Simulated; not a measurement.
Results of a calculation; reference values are marked as such.
Initial-state core-level shifts of neutral tennessine when its valence configuration changes from [Rn] 5f14 6d10 7s2 7p5. Level of theory: Dirac Kohn-Sham, BLYP, spin-unpolarised, spherical densities, finite nucleus; open shells are shared between the two j in proportion to 2j + 1; Fermi nuclear charge, rms radius 6.13 fm (estimated from 0.836 A^(1/3) + 0.57 fm) (a radial shooting solver on a logarithmic mesh with Libxc functionals). Shifts are changes of the shell-averaged eigenvalues in eV (positive: less bound); the change of the density at the nucleus, which sets a Mossbauer isomer shift, is in e/bohr^3, on a base of 5.553e+07.

5f14 6d10 7s1 7p6: 2p -2.095; 3p -2.101; 4p -2.106; 5d -2.085; density at nucleus -4144
5f14 6d9.5 7s2 7p5.5: 2p -2.440; 3p -2.416; 4p -2.385; 5d -2.322; density at nucleus +579
5f14 6d10 7s1.5 7p5.5: 2p -1.056; 3p -1.059; 4p -1.062; 5d -1.051; density at nucleus -2044
5f13 6d10 7s2 7p6: 2p -15.580; 3p -16.646; 4p -15.986; 5d -13.337; density at nucleus +3127
5f14 6d9.5 7s1.5 7p6: 2p -3.483; 3p -3.462; 4p -3.433; 5d -3.358; density at nucleus -1522
5f14 6d9 7s2 7p6: 2p -4.890; 3p -4.840; 4p -4.775; 5d -4.644; density at nucleus +1172
5f13.5 6d10 7s2 7p5.5: 2p -7.746; 3p -8.275; 4p -7.954; 5d -6.651; density at nucleus +1547

Run times: 8 timed runs behind this took 0.27 to 0.28 s of wall time each (median 0.28 s), on one thread (processor not recorded).
